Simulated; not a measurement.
Input (PBE0/def2-QZVPP):
A basis named .json is the Basis Set Exchange file of that set.

Input:
```yaml
crystal:
  periodic: [false, false, false]
  atoms:
    - {symbol: B, position_ang: [-0.23858232, -0.00199056, -1.32852059]}
    - {symbol: H, position_ang: [-0.34039407, 1.05302637, -1.89939799]}
    - {symbol: H, position_ang: [-0.34121778, -1.05871324, -1.89608599]}
    - {symbol: C, position_ang: [0.01327516, 0.00011076, 0.07392131]}
    - {symbol: O, position_ang: [0.22435906, 0.00187189, 1.24931988]}
basis:
  gaussian:
    orbitals: def2-QZVPP.json
hamiltonian:
  xc: {name: PBE0}
total_charge: -1
```

Output:

```
Functional definition: PBE0
integrals: 0.08 GiB planned
670 factors; their error is unknown
mean field: 0.93 GiB planned
mean field evaluation 1: about -3784.2383 eV, gradient 4.4e1 eV
mean field evaluation 2: about -3771.4639 eV, gradient 8.6e1 eV
mean field evaluation 4: about -3789.7141 eV, gradient 5.3e0 eV
mean field evaluation 8: about -3789.7949 eV, gradient 2.2e-1 eV
mean field evaluation 16: about -3789.7950 eV, gradient 1.2e-5 eV
mean field -3789.79495126 eV, -139.2723956436 hartree, gradient 1.2e-5 eV, S^2 0.000000; 0 other end points of the search recorded, 0 dependent functions left out
reference -3789.79498142 eV, -139.2723967521 hartree; 11, 11 occupied and 220, 220 virtual orbitals, 670 factors
Total energy: -3789.79498142 eV, -139.2723967521 hartree
```

It need not be the lowest isomer of its formula. Whether it binds its extra electron was not tested at this geometry.
